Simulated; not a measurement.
Species: Am II. Configuration: [Rn] 5f4.5 7s1 7p2.5 (fractional occupations, a model configuration).

All-electron calculation, Dirac Kohn-Sham, LDA (Slater exchange, Perdew-Wang correlation), spin-unpolarised, spherical densities, point nucleus; open shells are shared between the two j in proportion to 2j + 1. Program: a radial shooting solver on a logarithmic mesh with Libxc functionals.

Energy parts (eV):
part                       energy
total                  -830073.96
kinetic                1038028.70
electron-nucleus      -2160626.18
Hartree                 305914.75
exchange-correlation    -13391.23

Orbitals (lengths in bohr, moments of r in powers of bohr; r(90%) holds 90 % of the orbital's charge):
| orbital | occ. | eigenvalue (eV) | r(90%) | small-component weight |
|---|---|---|---|---|
| 1s1/2 | 2 | -125270.6 | 0.0242 | 1.38e-01 |
| 2s1/2 | 2 | -23704.73 | 0.0853 | 3.26e-02 |
| 2p1/2 | 2 | -22879.59 | 0.0737 | 3.28e-02 |
| 2p3/2 | 4 | -18385.40 | 0.0878 | 2.73e-02 |
| 3s1/2 | 2 | -6063.987 | 0.207 | 1.12e-02 |
| 3p1/2 | 2 | -5689.549 | 0.199 | 1.12e-02 |
| 3p3/2 | 4 | -4645.283 | 0.226 | 9.59e-03 |
| 3d3/2 | 4 | -4060.737 | 0.202 | 9.49e-03 |
| 3d5/2 | 6 | -3852.835 | 0.209 | 9.10e-03 |
| 4s1/2 | 2 | -1591.868 | 0.435 | 4.14e-03 |
| 4p1/2 | 2 | -1421.886 | 0.437 | 4.03e-03 |
| 4p3/2 | 4 | -1144.887 | 0.490 | 3.41e-03 |
| 4d3/2 | 4 | -876.8251 | 0.495 | 3.20e-03 |
| 4d5/2 | 6 | -826.4708 | 0.510 | 3.05e-03 |
| 4f5/2 | 6 | -473.3312 | 0.512 | 2.71e-03 |
| 4f7/2 | 8 | -459.8393 | 0.519 | 2.65e-03 |
| 5s1/2 | 2 | -378.1874 | 0.882 | 1.38e-03 |
| 5p1/2 | 2 | -310.4242 | 0.921 | 1.28e-03 |
| 5p3/2 | 4 | -241.5766 | 1.03 | 1.06e-03 |
| 5d3/2 | 4 | -142.5635 | 1.17 | 8.63e-04 |
| 5d5/2 | 6 | -132.2276 | 1.21 | 8.15e-04 |
| 5f5/2 | 1.92857 | -26.1396 | 1.82 | 4.32e-04 |
| 5f7/2 | 2.57143 | -24.7268 | 1.87 | 4.15e-04 |
| 6s1/2 | 2 | -72.6212 | 1.90 | 3.58e-04 |
| 6p1/2 | 2 | -51.8536 | 2.12 | 2.95e-04 |
| 6p3/2 | 4 | -39.3916 | 2.42 | 2.27e-04 |
| 7s1/2 | 1 | -14.4128 | 4.50 | 6.87e-05 |
| 7p1/2 | 0.833333 | -9.7714 | 5.35 | 4.90e-05 |
| 7p3/2 | 1.66667 | -8.0214 | 6.04 | 3.88e-05 |

The highest occupied level is 7p3/2 at -8.021 eV. Summed over all electrons, <r^2> = 103.1 bohr^2, which gives a Langevin (diamagnetic) susceptibility term of -81.7 x 10^-6 cm^3/mol.

The run behind this took 0.25 s (wall time) on one thread (processor not recorded).
